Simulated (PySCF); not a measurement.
Match the calculated data to a structure.

All candidates are C6H6N2S.

* Polarisability: 94.8 au [B3LYP/def2-SVPD]
* UV, strongest line: among the 8 lowest singlet transitions: S2 at 5.37 eV (231 nm, f = 0.102) [TDDFT B3LYP/def2-SVPD]
* Triplet: lowest triplet excitation (Tamm–Dancoff): 3.74 eV [TDA B3LYP/def2-SVPD]
* Rotational structure: rotational constants A, B, C: 2.603, 1.020, 0.996 GHz [GFN2-xTB]
* Dipole: 3.90 D [B3LYP/def2-SVPD]
* UV, first state: lowest singlet excitation: 5.28 eV (235 nm, f = 0.001) [TDDFT B3LYP/def2-SVPD]

The electronic properties come from PySCF, for the isolated species, density fitting. Levels stand in brackets. The structure is a single GFN2-xTB conformer in the gas phase; no vibrational or solvent corrections.

Question: Which candidate is it?
A. `NC(=S)c1cccnc1`
B. `C[C@@H](C#N)c1nccs1`
C. `NC(=S)c1ccncc1`

Answer: B. It is `C[C@@H](C#N)c1nccs1`. Numbering: `[CH3:1][C@@H:2]([C:3]#[N:4])[c:5]1[n:6][cH:7][cH:8][s:9]1`. Its formula, C6H6N2S, gives 5 degrees of unsaturation: 1 ring and 4 π bonds in the structure found (Kekulé form). S1 is mainly HOMO−1→LUMO (weight 0.99); the largest Löwdin shares of the orbital it empties are 0.60 on the pyridine-type nitrogen, 0.14 on the thiophene-type sulfur, 0.09 on the substituted aromatic carbon and 0.08 on the aromatic CH next to a ring nitrogen, of the orbital it fills 0.23 on the thiophene-type sulfur, 0.22 on the substituted aromatic carbon, 0.18 on the aromatic CH next to a ring sulfur and 0.15 on the pyridine-type nitrogen. The optimised geometry has point group C1 and is an asymmetric top.

The others, at the same levels:
- `NC(=S)c1ccncc1` fails: its computed lowest singlet excitation is 2.64 eV (470 nm, f = 0.003) (against 5.28 eV), lowest triplet excitation (Tamm–Dancoff) is 2.33 eV (against 3.74 eV) and strongest line among the 8 lowest singlet transitions is S3 at 4.09 eV (303 nm, f = 0.088) (against S2 at 5.37 eV).
- `NC(=S)c1cccnc1` fails: its computed lowest singlet excitation is 2.73 eV (454 nm, f = 0.003) (against 5.28 eV), lowest triplet excitation (Tamm–Dancoff) is 2.43 eV (against 3.74 eV) and strongest line among the 8 lowest singlet transitions is S8 at 5.12 eV (242 nm, f = 0.161) (against S2 at 5.37 eV).

Each candidate is one conformer, not necessarily the lowest. The conformers computed, where there is a choice (atom-mapped SMILES and torsion angles):
- `[CH3:1][C@@H:2]([C:3]#[N:4])[c:5]1[n:6][cH:7][cH:8][s:9]1`: C1–C2–C5–N6 124°
- `[NH2:1][C:2](=[S:3])[c:4]1[cH:5][cH:6][n:7][cH:8][cH:9]1`: N1–C2–C4–C5 -154°, H–N1–C2–S3 -3°, H–N1–C2–S3 -172°
- `[NH2:1][C:2](=[S:3])[c:4]1[cH:5][cH:6][cH:7][n:8][cH:9]1`: N1–C2–C4–C5 155°, H–N1–C2–S3 175°, H–N1–C2–S3 1°

Cost: 3 timed runs behind this (TDDFT B3LYP/def2-SVPD; inputs of 15 atoms) took 50 to 68 s of wall time each, on one thread of Arm Neoverse V1 (where recorded). Some hosts were shared, so the times are rough.
